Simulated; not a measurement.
Relaxation path of F2H6Si3 (intended: SMILES F[SiH2][Si@@H](F)[SiH3]) (positions of F1 and Si5 exchanged). Level of theory: B3LYP (VWN5)/def2-TZVP, restricted.

```xyz
11

F     -1.8206     0.1439     0.3082
Si     1.8133     0.0494     0.3722
Si     0.0126    -0.1421    -0.9329
F     -0.0150    -1.6760    -1.6324
Si     1.7527    -1.1214     1.5840
H      1.8305     1.3868     0.9829
H      3.0267    -0.1409    -0.4361
H      0.0578     0.8809    -1.9879
H     -1.8559    -0.8785     1.3643
H     -3.0130     0.0175    -0.5426
H     -1.7890     1.4804     0.9203
```
Charge 0, spin multiplicity 1.

Energy above the end point at the optimiser's evaluations (trial steps that it rejected included):

```
evaluation | kcal/mol
        1 | ############################## 399.65
        4 | ################# 222.82
        7 | ############ 154.40
       10 | ####### 92.21
       12 | #### 55.73
       15 | # 15.92
       18 | # 7.11
       21 |  3.42
       24 |  3.27
       27 |  0.52
       29 |  0.43
       32 |  0.10
       35 |  0.05
       38 |  0.03
       41 |  0.01
       44 |  0.01
       46 |  0.00
       49 |  0.00
       52 |  0.00
       55 |  0.00
```

Distances along the way (Å):

```
evaluation  F4–H10  F1–Si2  Si3–Si5  Si5–H10
----------  ------  ------  -------  -------
1             3.61    3.64     3.21     5.34
11            3.06    4.11     3.51     4.88
22            2.28    5.49     3.91     5.51
33            1.79    5.77     3.82     4.96
44            1.78    5.83     3.86     5.08
55            1.78    5.85     3.87     5.14
```

Outcome: it ends as a complex of FH5Si3 + FH (closest contact F4···H10 1.8 Å), SMILES F.F[SiH2][SiH2][SiH]; very flat minimum (lowest mode 8i cm⁻¹; its symmetry is not resolved) (C1). Distances between the pieces and their soft modes are only loosely converged. Another start of this set ends 74.2 kcal/mol lower at this level (the intended structure, SMILES F[SiH2][Si@@H](F)[SiH3]; C1).
